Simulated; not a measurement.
Reactions of C2H5BBrCl, SMILES `CBC(Cl)Br`.

Gas-phase electronic energies from the program, PBE0-D4/def2-TZVP geometries. CCSD(T)/CBS adds triple-zeta CCSD(T) − MP2 to the extrapolated MP2 energy (def2 sets, frozen cores). This one scheme is used for every species, atoms too. No spin–orbit coupling; open shells (•) take unrestricted orbitals. Spin–orbit coupling would lower the free atoms: a little for B, C, Cl; clearly for Br. For Br outer-core shells are correlated without core-valence functions, so the limit isn't a true one: a few kJ/mol of doubt a bond, and 10 to 20 or more in all where bonds break to atoms. Scalar relativity is left out up to krypton. One conformer a species, not always the lowest. Close contacts that the SMILES don't draw, and that count in the energies: Br···B 2.46 Å in `CBC(Cl)Br`; Cl···B 2.30 Å in `CBC(C)Cl`.

```csv
reaction,CCSD(T)/CBS(def2) (kJ/mol)
`CBC(Cl)Br` + `BO` → `CBBO` + `ClCBr`,?
`CBC(Cl)Br` + `BC` → `BCBC` + `ClCBr`,8
`CBC(Cl)Br` + `COC=O` → `CBOC=O` + `CC(Cl)Br`,-144
`CBC(Cl)Br` + CH₃NH₂ → `CBNC` + `ClCBr`,-123
`CBC(Cl)Br` → B• + Br• + 2 C• + Cl• + 5 H•,3519
`CBC(Cl)Br` + `CCS` → `CBSCC` + `ClCBr`,?
`CBC(Cl)Br` + H₂ → `ClCBr` + `BC`,12
`CBC(Cl)Br` + `CBF` → `CBBF` + `CC(Cl)Br`,94
`CBC(Cl)Br` → `BCC(Cl)Br`,?
`CBC(Cl)Br` + CH₄ → `CBC(C)Cl` + HBr,-9
```

Question: Fill in the missing values. (Estimate.)

Answer: Computed: `CBC(Cl)Br` + `BO` → `CBBO` + `ClCBr`: +59.4 kJ/mol; `CBC(Cl)Br` + `CCS` → `CBSCC` + `ClCBr`: -74.1 kJ/mol; `CBC(Cl)Br` → `BCC(Cl)Br`: +57.6 kJ/mol.

Largest T1 diagnostic: 0.015, for `COC=O`.

Wall times of runs on species here (2 to 14 atoms): PBE0-D4/def2-TZVP relaxation (20 runs), 0.15 to 87 s each; PBE0-D4/def2-TZVP vibrational analysis (16 runs), 0.15 s to 3.3 min each. They ran on 2 to 4 threads of various AMD EPYC, Arm Neoverse and Intel Xeon processors (where recorded). Some hosts were shared with other jobs. The program was a development build.
